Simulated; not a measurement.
Consider the formal exchange of groups at the Se–In bond: `[F][In]([Cl])[SeH]` + `FC1C[SiH2]1` → `FC1([SeH])C[SiH2]1` + `[F][InH][Cl]`.

Program: an electronic-structure code. Geometries: PBE0-D4/def2-TZVP. ΔE: electronic, gas phase. CBS: MP2 limit from def2 TZ/QZ plus the TZ coupled-cluster correction, frozen cores. Functionals use def2-TZVPP. Elements past krypton have def2 core potentials. For In, Se outer-core shells are correlated without core-valence functions, which leaves a few kJ/mol of doubt a bond. Scalar relativity is left out up to krypton. Each species was taken in one conformer, which may not be the lowest.

CCSD(T)/CBS gives +32.3 kcal/mol.

(1) Another level gave +31.6 kcal/mol. Which?
A. PBE-D4/def2-TZVPP
B. HF/def2-TZVPP
C. LC-ωPBE/def2-TZVPP
D. PBE0/def2-TZVPP

Largest T1 diagnostic among the species: 0.015.

Answers

(1) C. LC-ωPBE 31.6, HF/def2-TZVPP 36.8, PBE-D4 30.5, PBE0 32.8 kcal/mol.

From PBE to PBE0 (25 % exact exchange), in def2-TZVPP and without D4, ΔE moves by +1.3 kcal/mol. Leaving LDA and LC-ωPBE aside and taking each functional with its dispersion term where it has one, the values, not all of them listed here, spread over 4.4 kcal/mol, from revPBE-D4 to BHLYP-D4. LDA lies −2.9 kcal/mol from PBE without D4. The D4 term adds −1.7 kcal/mol with B3LYP and −0.8 kcal/mol with PBE0; it sums over pairs of atoms, weighted by their polarisabilities, and B3LYP, whose exchange is more repulsive, gets the larger term.

B3LYP here is the variant with VWN-RPA as its local correlation; programs differ in this.

CCSD(T)/CBS has its own doubt, a few kJ/mol and more with outer-core shells, so smaller differences from it don't rank the levels.

Wall times of runs on species here (4 to 10 atoms): revPBE-D4/def2-TZVPP single point (4 runs), 0.7 to 2.6 s each; PBE0-D4/def2-TZVPP single point (4 runs), 1 to 4.2 s each; PBE0-D4/def2-TZVP relaxation (4 runs), 4.7 to 37 s each; PBE0-D4/def2-TZVP vibrational analysis (4 runs), 14 s to 3.4 min each. They ran on 2 to 4 threads of Arm Neoverse V1 (where recorded). Some hosts were shared, so the times are rough. The program was a development build.
